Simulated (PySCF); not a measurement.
## Frontier orbitals and the lowest excitations

Species: C6H4F2.
Cartesian coordinates in Å at the GFN2-xTB level; atoms count from 1:
```xyz
12
C6H4F2 angstrom
F     -1.6000   -2.1684   -0.1479
C     -0.7942   -1.0934   -0.0743
C      0.5717   -1.2812    0.0434
C      1.3930   -0.1693    0.1183
C      0.8590    1.1073    0.0751
C     -0.5120    1.2520   -0.0431
F     -1.0389    2.4892   -0.0858
C     -1.3646    0.1658   -0.1195
H      0.9722   -2.2815    0.0749
H      2.4597   -0.2991    0.2112
H      1.4856    1.9824    0.1317
H     -2.4303    0.2955   -0.2101
```

Computed, not measured: TDDFT PBE0/def2-SVPD, vertical, gas phase, core orbitals frozen in the response in PySCF 2.14.0, density-fitted response routines.

Frontier orbitals with the atoms that hold most of them (Löwdin shares over 4%, at most four atoms; ? is withheld):

```json
{"orbital": "LUMO+2", "ε (eV)": "0.97", "atoms": "C4 22%, H10 20%, C3 12%, C5 12%"}
{"orbital": "LUMO+1", "ε (eV)": "-0.41", "atoms": "C6 20%, C2 20%, C3 17%, C5 16%"}
{"orbital": "LUMO", "ε (eV)": "-0.74", "atoms": "?"}
{"orbital": "HOMO", "ε (eV)": "-7.48", "atoms": "?"}
{"orbital": "HOMO-1", "ε (eV)": "-7.87", "atoms": "C8 29%, C4 21%, C6 10%, C2 10%"}
{"orbital": "HOMO-2", "ε (eV)": "-10.58", "atoms": "C4 13%, C3 12%, C5 12%, F1 10%"}
{"orbital": "HOMO-3", "ε (eV)": "-10.60", "atoms": "C4 17%, C5 14%, C3 14%, F1 12%"}
```

Question: Give the leading atoms of the LUMO.

Answer: C4 (bonded to 2 C and H) 25%; C8 (bonded to 2 C and H) 20%; C5 (bonded to 2 C and H) 11%; C3 (bonded to 2 C and H) 11%.

Question: Give the leading atoms of the HOMO.

Answer: C5 (bonded to 2 C and H) 21%; C3 (bonded to 2 C and H) 21%; C2 (bonded to 2 C and F) 16%; C6 (bonded to 2 C and F) 16%.

Question: The HOMO–LUMO gap is 6.74 eV. Where does the response calculation put the lowest singlet, and from which orbitals?

Answer: S1 is at 5.47 eV (f = 0.013), 1.27 eV below the gap, made of HOMO→LUMO (68%), HOMO-1→LUMO+1 (31%). 

Next come S2 at 6.26 eV (f 0.0005), HOMO→LUMO+1 (52%), HOMO-1→LUMO (47%); S3 at 7.14 eV (f 0.536), HOMO-1→LUMO (50%), HOMO→LUMO+1 (45%); S4 at 7.24 eV (f 0.562), HOMO-1→LUMO+1 (66%), HOMO→LUMO (30%); S5 at 7.27 eV (f 0.0007), HOMO→LUMO+2 (98%).

Run time: the TDDFT PBE0/def2-SVPD run behind this (12 atoms in its input) took 44 s on one thread (processor not recorded).
